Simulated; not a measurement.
Trend from Tl2+ to U2+: ionisation energy by Delta-SCF between NIST ground configurations, and size. All-electron calculation, scalar-relativistic Kohn-Sham, BLYP, spin-polarised, spherical densities, point nucleus; open shells are filled with parallel spins first (spin-orbit coupling, left out, can overturn this in heavy ions). Program: a radial shooting solver on a logarithmic mesh with Libxc functionals.

species       configuration  configuration of the ion  IE (eV)  NIST (eV)       kind  -e(HOMO) (eV)  outermost  <r> outermost (bohr)  r at 0.001 e/bohr^3 (bohr)
Tl2+     [Xe] 4f14 5d10 6s1            [Xe] 4f14 5d10   30.460     29.852       exp.    25.797 (6s)         6s                  2.28                        3.62
Pb2+                   [Hg]        [Xe] 4f14 5d10 6s1   32.251     31.937       exp.    27.455 (6s)         6s                  2.18                        3.69
Bi2+               [Hg] 6p1                      [Hg]   23.585     25.571       exp.    19.517 (6p)         6p                  2.62                        3.93
Po2+               [Hg] 6p2                  [Hg] 6p1   25.954         27  semi-emp.    21.639 (6p)         6p                  2.47                        4.02
At2+               [Hg] 6p3                  [Hg] 6p2   28.230      26.58  semi-emp.    23.692 (6p)         6p                  2.35                        4.02
Rn2+               [Hg] 6p4                  [Hg] 6p3   28.617         29  semi-emp.    24.083 (6p)         6p                  2.26                        4.02
Fr2+               [Hg] 6p5                  [Hg] 6p4   31.026         34  semi-emp.    26.289 (6p)         6p                  2.16                        3.99
Ra2+                   [Rn]                  [Hg] 6p5   33.406         31     theory    28.451 (6p)         6p                  2.07                        3.94
Ac2+               [Rn] 7s1                      [Rn]   17.762      17.44  semi-emp.    14.947 (7s)         7s                  3.69                        4.53
Th2+           [Rn] 5f1 6d1                  [Rn] 5f1   17.729      18.32  semi-emp.    13.818 (5f)         6d                  2.87                        4.15
Pa2+           [Rn] 5f2 6d1                  [Rn] 5f2   18.151       18.6  semi-emp.    14.314 (6d)         6d                  2.80                        4.10
U2+                [Rn] 5f4                  [Rn] 5f3   19.930       19.8       exp.    13.900 (5f)         6p                  1.86                        3.85

Reference values: NIST Atomic Spectra Database (exp. = measured, semi-emp. = semi-empirical, theory = theoretical value adopted there). Open shells are spherical and high-spin; term and fine-structure splittings are not resolved. Spin-orbit splitting is averaged out at the scalar-relativistic level.

Cost: 24 timed runs behind this took 0.43 to 0.53 s of wall time each (median 0.47 s), on one thread (processor not recorded).
